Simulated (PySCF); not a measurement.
Species: C5H10Ge.
Numbering: `[CH2:1]=[CH:2][GeH:3]1[CH2:4][CH2:5][CH2:6]1` (hydrogens: H7, H8 on C1; H9 on C2; H10 on Ge3; H11, H12 on C4; H13, H14 on C5; H15, H16 on C6)

All values: PBE0/pcSseg-1 and CAM-B3LYP/def2-SVPD (PySCF, non-relativistic), on one gas-phase PBE0-D3(BJ)/def2-SVP geometry that isn't relaxed in the solvent. The solvent is an IEF-PCM continuum (van der Waals radii × 1.2). Only the electrostatic response of the medium enters. Spin–orbit coupling is left out although an atom past zinc is present.

Gas phase at PBE0/pcSseg-1: HOMO -7.37 eV, LUMO -0.47 eV, dipole 0.48 D.

**Question.** What does the continuum do to the energy, the frontier levels and the dipole at PBE0/pcSseg-1 in cyclohexane and methanol?

**Answer.** 
```json
{"solvent": "cyclohexane", "ε": "2.017", "E(solvent) − E(gas) (kcal/mol)": "-0.58", "polarisation term (kcal/mol)": "-0.59", "distortion of the solute (kcal/mol)": "0.01", "HOMO (eV)": "-7.34", "LUMO (eV)": "-0.44", "dipole (D)": "0.53"}
{"solvent": "methanol", "ε": "32.61", "E(solvent) − E(gas) (kcal/mol)": "-1.50", "polarisation term (kcal/mol)": "-1.61", "distortion of the solute (kcal/mol)": "0.11", "HOMO (eV)": "-7.33", "LUMO (eV)": "-0.43", "dipole (D)": "0.62"}
```

The polarisation term is half the interaction of the solute with the surface charges that it induces; the rest is the cost of distorting the solute's density. The sum is the electrostatic part of solvation alone. From cyclohexane to methanol the lowering changes by a factor 2.59, Onsager's factor (ε − 1)/(2ε + 1) by 2.36 and ε itself by 16.2.

**Question.** How do the nuclear quadrupole coupling constants eQVzz/h respond in cyclohexane?

**Answer.** 
```json
{"nucleus": "73Ge at Ge3", "Q (barn)": "-0.196", "gas (MHz)": "23.63", "solvent (MHz)": "23.63", "η gas": "0.76", "η solvent": "0.74"}
```

Gas phase at CAM-B3LYP/def2-SVPD: HOMO -8.63 eV, LUMO 0.57 eV, dipole 0.48 D.

**Question.** What does the continuum do to the energy, the frontier levels and the dipole at CAM-B3LYP/def2-SVPD in cyclohexane?

**Answer.** 
```csv
solvent,ε,E(solvent) − E(gas) (kcal/mol),polarisation term (kcal/mol),distortion of the solute (kcal/mol),HOMO (eV),LUMO (eV),dipole (D)
cyclohexane,2.017,-0.53,-0.54,0.01,-8.58,0.62,0.53
```

**Question.** How does the static polarisability (CAM-B3LYP/def2-SVPD, frozen core, with the continuum's full static response) change?

**Answer.** 
```json
{"medium": "gas", "isotropic (au)": "90.7", "principal values (au)": "74.9, 77.2, 120.1", "⟨r²⟩ of the electrons (bohr²)": "940.0"}
{"medium": "cyclohexane", "isotropic (au)": "102.7", "principal values (au)": "84.5, 87.6, 135.9", "⟨r²⟩ of the electrons (bohr²)": "939.8"}
```

The isotropic value in cyclohexane is 1.13 times the gas-phase one; no cavity-field correction is applied. ⟨r²⟩ is taken about the centre of nuclear charge.

The run took 21 s wall on one thread, Arm Neoverse V1 (aarch64) (shared host), and the process peaked at 0.95 GiB of memory. This is the whole shielding run at PBE0/pcSseg-1 in methanol, SCF included.

Shape of the structure used: `[CH2:1]=[CH:2][GeH:3]1[CH2:4][CH2:5][CH2:6]1`: C1–C2–Ge3–C4 135°.
